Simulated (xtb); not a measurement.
C3H7Si, charge +1, quintet, geometry from GFN2-xTB of the parent state (a state made from the parent by changing its charge; the spin is typed, not shown lowest).

The xtb input:
```
$ xtb mol.xyz --gfn 1 --chrg 1 --uhf 4 --json

# file mol.xyz
11

C      0.11008184    -1.24403197     0.51600597
C      1.21992691    -0.18829585     0.21906911
Si    -0.09074557     1.02551324    -0.42536765
C     -1.16186206    -0.46789349     0.05310847
H      0.06694008    -1.50207124     1.56988077
H      0.25692331    -2.15790036    -0.05177896
H      1.96256275    -0.52504064    -0.50385796
H      1.77426284     0.12497761     1.10343330
H     -0.20921425     2.36432470    -0.98068674
H     -1.88910843    -0.30506467     0.84817330
H     -1.70080852    -0.95508291    -0.75911796
```

Question: What does this run give for the total energy, partial charges in atom order?

Answer: 
- total energy: -11.0884 Eh
- partial charges in atom order: C1 -0.01, C2 0.02, Si3 0.28, C4 0.02, H5 0.10, H6 0.10, H7 0.09, H8 0.09, H9 0.13, H10 0.09, H11 0.09
